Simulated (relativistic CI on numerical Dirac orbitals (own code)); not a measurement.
## Line list: Electric-dipole lines, Fm43+

These numbers are calculated, not measured: Dirac-Coulomb-Breit CI, separate exchange-only KLI orbitals for each configuration, a model potential for QED, unscaled Slater integrals (own radial code, finite nucleus).

Configuration list (outside the closed core [Ar] 3d10): 4s²4p⁶4d¹⁰4f¹¹, 4s²4p⁶4d⁹4f¹², 4s²4p⁶4d¹⁰4f¹⁰5s, 4s²4p⁶4d⁸4f¹³, 4s²4p⁶4d¹⁰4f⁹5s², 4s²4p⁶4d¹⁰4f¹⁰5p, 4s²4p⁵4d¹⁰4f¹², 4s²4p⁶4d¹⁰4f⁹5s5p, 4s²4p⁶4d¹⁰4f¹⁰5d, 4s²4p⁶4d⁹4f¹¹5s, 4s²4p⁶4d¹⁰4f⁹5p², 4s²4p⁶4d⁹4f¹⁰5s², 4s²4p⁴4d¹⁰4f¹³, 4s4p⁶4d¹⁰4f¹², 4s²4p⁵4d⁹4f¹³, 4s²4p⁶4d¹⁰4f¹⁰6s, 4p⁶4d¹⁰4f¹³, 4s4p⁶4d⁹4f¹³, 4s4p⁶4d¹⁰4f¹¹5s, 4s4p⁵4d¹⁰4f¹³, 4p⁶4d¹⁰4f¹²5s, 4p⁶4d¹⁰4f¹²5p. Levels of other configurations are missing.

```csv
λ vac (Å),Lower,Upper,A (s⁻¹),gf,Branching (%)
27.570,4s²4p⁶4d¹⁰4f¹¹ ⁴I°15/2 [1],4s²4p⁶4d⁹4f¹² ²I13/2 [356],7.61e+11,1.21e+00,17.6
28.111,4s²4p⁶4d¹⁰4f¹¹ ⁴I°15/2 [1],4s²4p⁶4d⁹4f¹² ²I13/2 [319],4.25e+11,7.05e-01,17.5
28.648,4s²4p⁶4d¹⁰4f¹¹ ⁴I°15/2 [1],4s²4p⁶4d⁹4f¹² ⁴H13/2 [283],5.31e+12,9.15e+00,93.5
28.710,4s²4p⁶4d¹⁰4f¹¹ ²H°11/2 [3],4s²4p⁶4d⁹4f¹² ²G9/2 [312],4.22e+12,5.22e+00,84.8
28.753,4s²4p⁶4d¹⁰4f¹¹ ⁴I°13/2 [7],4s²4p⁶4d⁹4f¹² ²I13/2 [356],8.62e+11,1.50e+00,20.0
28.898,4s²4p⁶4d¹⁰4f¹¹ ²H°9/2 [8],4s²4p⁶4d⁹4f¹² ²G7/2 [362],2.10e+12,2.10e+00,50.0
29.012,4s²4p⁶4d¹⁰4f¹¹ ⁴G°11/2 [9],4s²4p⁶4d⁹4f¹² ⁴F9/2 [361],3.18e+12,4.01e+00,66.9
29.043,4s²4p⁶4d¹⁰4f¹¹ ⁴G°9/2 [13],4s²4p⁶4d⁹4f¹² ⁴F7/2 [374],3.24e+12,3.28e+00,74.9
29.051,4s²4p⁶4d¹⁰4f¹¹ ⁴I°13/2 [7],4s²4p⁶4d⁹4f¹² ⁴H11/2 [338],2.84e+12,4.31e+00,69.5
29.066,4s²4p⁶4d¹⁰4f¹¹ ²G°9/2 [2],4s²4p⁶4d⁹4f¹² ²F7/2 [282],3.74e+12,3.79e+00,91.3
29.100,4s²4p⁶4d¹⁰4f¹¹ ²F°7/2 [6],4s²4p⁶4d⁹4f¹² ²D5/2 [326],3.06e+12,2.33e+00,78.3
29.138,4s²4p⁶4d¹⁰4f¹¹ ⁴F°7/2 [10],4s²4p⁶4d⁹4f¹² ⁴F5/2 [359],2.30e+12,1.76e+00,60.1
29.165,4s²4p⁶4d¹⁰4f¹¹ ⁴D°7/2 [20],4s²4p⁶4d⁹4f¹² ⁴P5/2 [393],4.16e+12,3.18e+00,87.4
29.173,4s²4p⁶4d¹⁰4f¹¹ ²K°15/2 [12],4s²4p⁶4d⁹4f¹² ²K15/2 [360],8.56e+11,1.75e+00,28.7
29.262,4s²4p⁶4d¹⁰4f¹¹ ²K°15/2 [12],4s²4p⁶4d⁹4f¹² ²I13/2 [356],2.41e+12,4.33e+00,55.8
29.352,4s²4p⁶4d¹⁰4f¹¹ ²D°5/2 [5],4s²4p⁶4d⁹4f¹² ²P3/2 [301],2.06e+12,1.06e+00,64.4
29.369,4s²4p⁶4d¹⁰4f¹¹ ²I°13/2 [16],4s²4p⁶4d⁹4f¹² ²I11/2 [364],1.51e+12,2.34e+00,44.8
29.464,4s²4p⁶4d¹⁰4f¹¹ ⁴G°11/2 [9],4s²4p⁶4d⁹4f¹² ⁴H11/2 [338],8.33e+11,1.30e+00,20.4
29.489,4s²4p⁶4d¹⁰4f¹¹ ²G°9/2 [2],4s²4p⁶4d⁹4f¹² ²G9/2 [271],2.99e+12,3.90e+00,90.2
29.565,4s²4p⁶4d¹⁰4f¹¹ ²F°7/2 [6],4s²4p⁶4d⁹4f¹² ²F7/2 [305],2.05e+12,2.15e+00,75.8
29.669,4s²4p⁶4d¹⁰4f¹¹ ²L°17/2 [19],4s²4p⁶4d⁹4f¹² ²K15/2 [360],1.88e+12,3.97e+00,63.1
29.769,4s²4p⁶4d¹⁰4f¹¹ ²P°3/2 [4],4s²4p⁶4d⁹4f¹² ²P3/2 [270],2.08e+12,1.11e+00,70.0
29.924,4s²4p⁶4d¹⁰4f¹¹ ²H°11/2 [3],4s²4p⁶4d⁹4f¹² ²H11/2 [263],2.58e+12,4.16e+00,95.0
30.019,4s²4p⁶4d¹⁰4f¹¹ ⁴I°15/2 [1],4s²4p⁶4d⁹4f¹² ⁴I15/2 [248],2.15e+12,4.64e+00,97.8
30.067,4s²4p⁶4d¹⁰4f¹¹ ²L°17/2 [19],4s²4p⁶4d⁹4f¹² ²L17/2 [339],8.74e+11,2.13e+00,94.5
30.243,4s²4p⁶4d¹⁰4f¹¹ ²I°13/2 [16],4s²4p⁶4d⁹4f¹² ²I13/2 [319],1.63e+12,3.13e+00,67.1
30.310,4s²4p⁶4d¹⁰4f¹¹ ⁴I°13/2 [7],4s²4p⁶4d⁹4f¹² ²I13/2 [274],6.85e+11,1.32e+00,76.1
30.716,4s²4p⁶4d¹⁰4f¹¹ ²P°3/2 [4],4s²4p⁶4d⁹4f¹² ²D5/2 [243],1.13e+12,9.57e-01,91.3
30.830,4s²4p⁶4d¹⁰4f¹¹ ²D°5/2 [5],4s²4p⁶4d⁹4f¹² ²F7/2 [255],8.74e+11,9.96e-01,93.7
30.990,4s²4p⁶4d¹⁰4f¹¹ ²G°9/2 [2],4s²4p⁶4d⁹4f¹² ²H11/2 [232],5.10e+11,8.81e-01,83.5
```

Terms are leading LS components. Brackets give the number of a level in order of energy, since labels repeat. The list gives strong lines, with weight on those to low levels, without lines whose two gauges differ by over a factor of 2.5, among the lowest 400 of 9886 levels, so that lines to higher ones, which can be the strongest, are missing. Levels whose partners in the same complex of configurations lie outside the list can be far off, and so can their lines. Rates are taken at the computed energies, electric ones in the length gauge.

At this charge energies of transitions that change n are usually good to better than 1 %, and those within a shell (Δn = 0) to a few per cent.

LS names give the leading component of a level, which can be under half, so a name can repeat, a term be missing and a line seem to break the LS rules.

Timing: the run behind this took 11 s on one thread (processor not recorded).
